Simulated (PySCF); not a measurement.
Isomers of C4H12FNSi2, mass 149.049 u with the commonest isotopes. Method used: PBE0/pcSseg-1 in PySCF (dipole) on a GFN2-xTB geometry, gas phase. One conformer each, none proved a minimum here; rigid rotors.

Question: Order these by rotational constant B, largest first.
A. `[CH2:1]=[CH:2][C@@H:3]([NH2:4])[CH2:5][SiH2:6][SiH2:7][F:8]` with C1–C2–C3–N4 128°, C2–C3–N4–H 54° and -65°, C2–C3–C5–Si6 -176°, C3–C5–Si6–Si7 52°, C5–Si6–Si7–F8 43°
B. `[CH3:1][C:2]1([Si@H:3]([F:4])[NH:5][SiH3:6])[CH2:7][CH2:8]1` with C1–C2–Si3–F4 173°, C2–Si3–N5–Si6 171°
C. `[CH2:1]=[C:2]([F:3])[CH2:4][Si@@:5]([CH3:6])([NH2:7])[SiH3:8]` with C1–C2–C4–Si5 -105°, C2–C4–Si5–C6 58°, C4–Si5–N7–H 56° and -167°

Answer: C (1026 MHz), B (793.9 MHz), A (746.1 MHz).

Question: Order these by radius of gyration √(Σ m r²/M), smallest first.
A. `[CH2:1]=[C:2]([F:3])[CH2:4][SiH2:5][CH2:6][NH:7][SiH3:8]` with C1–C2–C4–Si5 104°, C2–C4–Si5–C6 -68°, C4–Si5–C6–N7 -55°, Si5–C6–N7–Si8 150°
B. `[CH2:1]=[C:2]([F:3])[CH2:4][Si@@:5]([CH3:6])([NH2:7])[SiH3:8]` with C1–C2–C4–Si5 -105°, C2–C4–Si5–C6 58°, C4–Si5–N7–H 56° and -167°
C. `[CH3:1][C:2]1([Si@H:3]([F:4])[NH:5][SiH3:6])[CH2:7][CH2:8]1` with C1–C2–Si3–F4 173°, C2–Si3–N5–Si6 171°
D. `[CH2:1]=[CH:2][C@@H:3]([NH2:4])[CH2:5][SiH2:6][SiH2:7][F:8]` with C1–C2–C3–N4 128°, C2–C3–N4–H 54° and -65°, C2–C3–C5–Si6 -176°, C3–C5–Si6–Si7 52°, C5–Si6–Si7–F8 43°

Answer: B (2.194 Å), C (2.286 Å), D (2.372 Å), A (2.430 Å).

Question: Order these by dipole moment, smallest first.
A. `[CH2:1]=[CH:2][C@@H:3]([NH2:4])[CH2:5][SiH2:6][SiH2:7][F:8]` with C1–C2–C3–N4 128°, C2–C3–N4–H 54° and -65°, C2–C3–C5–Si6 -176°, C3–C5–Si6–Si7 52°, C5–Si6–Si7–F8 43°
B. `[CH2:1]=[C:2]([F:3])[CH2:4][SiH2:5][CH2:6][NH:7][SiH3:8]` with C1–C2–C4–Si5 104°, C2–C4–Si5–C6 -68°, C4–Si5–C6–N7 -55°, Si5–C6–N7–Si8 150°
C. `[CH2:1]=[C:2]([F:3])[CH2:4][Si@@:5]([CH3:6])([NH2:7])[SiH3:8]` with C1–C2–C4–Si5 -105°, C2–C4–Si5–C6 58°, C4–Si5–N7–H 56° and -167°

Answer: B (1.95 D), C (2.40 D), A (2.72 D).

| SMILES | point group | Ia (u·Å²) | Ib (u·Å²) | Ic (u·Å²) | κ | μa (D) | μb (D) | μc (D) |
| --- | --- | --- | --- | --- | --- | --- | --- | --- |
| C=C(F)C[Si@@](C)(N)[SiH3] | C1 | 312.08 | 492.63 | 630.61 | -0.45 | 1.35 | 1.90 | 0.57 |
| C=C[C@@H](N)C[SiH2][SiH2]F | C1 | 202.93 | 677.37 | 796.45 | -0.88 | 2.63 | 0.02 | 0.70 |
| C=C(F)C[SiH2]CN[SiH3] | C1 | 254.14 | 668.64 | 837.94 | -0.78 | 1.53 | 0.98 | 0.72 |
| CC1([Si@H](F)N[SiH3])CC1 | C1 | 187.11 | 636.55 | 734.22 | -0.90 | 0.69 | 2.27 | 0.09 |

Cost: 4 timed runs behind this (PBE0/pcSseg-1 NMR shielding; inputs of 20 atoms) needed 42 to 64 s of wall time each, on one thread of Arm Neoverse N1 or Arm Neoverse V1. The hosts were shared, so the times are rough.
